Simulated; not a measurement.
Consider the atomization: `B[CH2][Zn][CH3]` → B• + 2 C• + 7 H• + Zn (atom).

Gas-phase electronic energies from the program, PBE0-D4/def2-TZVP geometries. CBS: MP2 limit from def2 TZ/QZ plus the TZ coupled-cluster correction, frozen cores. This one scheme is used for every species, atoms too. DFT in def2-TZVPP. B3LYP here is the variant with VWN-RPA as its local correlation; programs differ in this. No spin–orbit coupling; open shells (•) take unrestricted orbitals. Spin–orbit coupling would lower the free atoms: a little for B, C. Scalar relativity is left out up to krypton. Each species was taken in one conformer, which may not be the lowest.

```json
{"level": "PBE-D4", "ΔE (kJ/mol)": "3775.9"}
{"level": "B3LYP", "ΔE (kJ/mol)": "3698.7"}
```

Problem. What does CCSD(T)/CBS give? (Estimate.)

Solution. The calculation gave: +3719.9 kJ/mol. The listed levels differ from it by 56.0, -21.2 kJ/mol.

Largest T1 diagnostic among the species: 0.017.

From PBE to PBE0 (25 % exact exchange), in def2-TZVPP and without D4, ΔE moves by −23.5 kJ/mol: exact exchange takes away binding that semilocal exchange gives to molecules. In def2-TZVPP, CCSD(T) changes the Hartree–Fock value by +791.6 kJ/mol (the triples alone add +42.6 kJ/mol) and MP2 by +835.7 kJ/mol; breaking electron pairs costs correlation energy, which Hartree–Fock lacks. The D4 term adds +26.7 kJ/mol with B3LYP and +13.9 kJ/mol with PBE0; it sums over pairs of atoms, weighted by their polarisabilities, and B3LYP, whose exchange is more repulsive, gets the larger term.

For atomizations the MP2-based limit and the directly extrapolated one differ by several kJ/mol either way, and by 10 to 25 for some Ge, Se and Sn compounds, so smaller differences from it don't rank the levels.

Wall-clock times of runs on species here (11 atoms): PBE0-D4/def2-TZVPP single point, 2.3 s; PBE-D4/def2-TZVPP single point, 2.5 s; PBE0-D4/def2-TZVP relaxation, 17 s. They ran on 4 threads of Intel Xeon Platinum 8488C. The hosts were shared, and the program was a development build.
